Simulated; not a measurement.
CH7Al2N (`[CH3][Al]([NH2])[AlH2]`). Charge 0, multiplicity 1.

```xyz
11

C    -0.213    1.098   -1.587
Al    0.086   -0.121   -0.085
N     0.965   -1.630   -0.414
Al   -0.670    0.210    2.381
H    -1.280    1.299   -1.727
H     0.180    0.707   -2.530
H     0.262    2.068   -1.406
H     1.323   -1.918   -1.311
H     1.182   -2.326    0.281
H    -1.583    1.429    2.865
H    -0.252   -0.817    3.533
```

(1) What are the harmonic wavenumbers in cm⁻¹ at PBE0-D4/def2-TZVP (finite differences of forces, unscaled)? (Estimate.)

(2) Is this a minimum?

(3) Give the ideal-gas thermochemistry at 298.15 K and 1 bar (rigid rotor, harmonic oscillator; point group C1, symmetry number 1).

(4) And at 400, 500, 600, 800 and 1000 K?

Results:

(1) The program gave: 30, 48, 95, 156, 168, 326, 377, 409, 459, 517, 599, 621, 640, 718, 787, 819, 1215, 1437, 1441, 1570, 1870, 1878, 3032, 3106, 3121, 3593, 3686.

(2) Yes, all 27 modes are real.

(3) Zero-point energy 195.7 kJ/mol; H(298) − E = 221.2 kJ/mol; entropy 386.7 J/(mol·K), of which translation 164.6, rotation 113.5, vibration 108.7; G(298) − E = 105.9 kJ/mol. Modes under 100 cm⁻¹ are hindered rotations or soft bends, so the harmonic entropy is rough.

(4) 
| T (K) | H − E (kJ/mol) | S (J/mol/K) | G − E (kJ/mol) |
| --- | --- | --- | --- |
| 400 | 235.1 | 426.8 | 64.4 |
| 500 | 250.4 | 460.8 | 20.0 |
| 600 | 267.0 | 491.0 | -27.6 |
| 800 | 303.1 | 542.8 | -131.1 |
| 1000 | 342.3 | 586.5 | -244.2 |

Wall times of runs on this molecule (11 atoms): PBE0-D4/def2-TZVP relaxation, 41 s; PBE0-D4/def2-TZVP vibrational analysis, 2.6 min. They ran on 2 threads of Arm Neoverse V2. The hosts were shared with other jobs. The program was a development build.
